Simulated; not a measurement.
Cost and result for the atomization energy of `BB(C)C` (12 atoms, 11 bonds).

Cartesian coordinates in Å:
```
B -0.742 1.616 0.148
B -0.055 0.119 0.011
C 0.826 -0.478 1.170
C -0.261 -0.753 -1.283
H -0.155 2.622 -0.148
H -1.863 1.774 0.551
H 0.650 -0.072 2.168
H 1.864 -0.220 0.908
H 0.789 -1.571 1.212
H -1.115 -1.409 -1.057
H 0.584 -1.417 -1.487
H -0.522 -0.210 -2.194
```

The species carries charge 0 and has multiplicity 1. The structure was optimised at the PBE0-D4/def2-TZVP level. Program: an electronic-structure code. All runs use 2 threads of an Arm Neoverse V2 on a shared host. Times are those of one run each, without the atoms' runs, and a repeat can differ threefold. Electronic energies, without spin–orbit coupling; frozen cores. CCSD(T)/CBS adds CCSD(T) − MP2 in def2-TZVPP to the MP2 limit, and its time is that of the two runs behind it. T1 = 0.011. B3LYP takes the VWN-RPA correlation (the form of Gaussian; ORCA's B3LYP/G). HSE06 is the plane-wave form, built on full-range PBE exchange.

CCSD(T)/CBS is a level of theory with its own doubt, some kJ/mol a heavy atom from the limit and from the frozen cores, so smaller differences don't rank the functionals.

| level | functions | wall time | atomization (kcal/mol) | difference from CCSD(T)/CBS | per bond |
| --- | --- | --- | --- | --- | --- |
| LDA (SPW92)/def2-TZVPP | 236 | 1.3 s | 1191.2 | 132.7 | 12.1 |
| BLYP-D4/def2-TZVPP | 236 | 2.3 s | 1061.0 | 2.5 | 0.2 |
| PBE-D4/def2-TZVPP (with forces) | 236 | 2.6 s | 1079.0 | 20.5 | 1.9 |
| PBE0-D4/def2-TZVPP | 236 | 2.7 s | 1071.5 | 13.0 | 1.2 |
| HSE06-D4/def2-TZVPP | 236 | 2.9 s | 1072.1 | 13.6 | 1.2 |
| CCSD(T)/def2-SVP | 96 | 3.4 s | 1021.2 | -37.3 | -3.4 |
| B3LYP-D4/def2-TZVPP (with forces) | 236 | 4.5 s | 1070.1 | 11.6 | 1.0 |
| PBE-QIDH/def2-TZVPP | 236 | 4.9 s | 1063.8 | 5.3 | 0.5 |
| B2PLYP/def2-TZVPP | 236 | 5 s | 1057.3 | -1.2 | -0.1 |
| ωB97X-V/def2-TZVPP | 236 | 8.5 s | 1066.0 | 7.5 | 0.7 |
| MP2/def2-QZVPP | 468 | 22 s | 1058.2 | -0.3 | 0.0 |
| CCSD(T)/def2-TZVPP | 236 | 5.7 min | 1038.7 | -19.8 | -1.8 |
| CCSD(T)/CBS(def2) | – | 6.1 min | 1058.5 | 0.0 | 0.0 |

From BLYP to BHLYP (50 % exact exchange), in def2-TZVPP and without D4, the atomization energy moves by −3.3 kcal/mol: exact exchange takes away binding that semilocal exchange gives to molecules. Leaving LDA and LC-ωPBE aside and taking each functional with its dispersion term where it has one, the values, not all of them listed here, spread over 25.9 kcal/mol, from BHLYP-D4 to PBE-D4. LDA lies +116.5 kcal/mol from PBE without D4, its usual overbinding. At CCSD(T), def2-SVP lies −37.3 kcal/mol from the extrapolated value and def2-TZVPP −19.8 kcal/mol: correlation converges slowly with the basis, and small sets miss more of it in the bonded molecule than in its fragments.
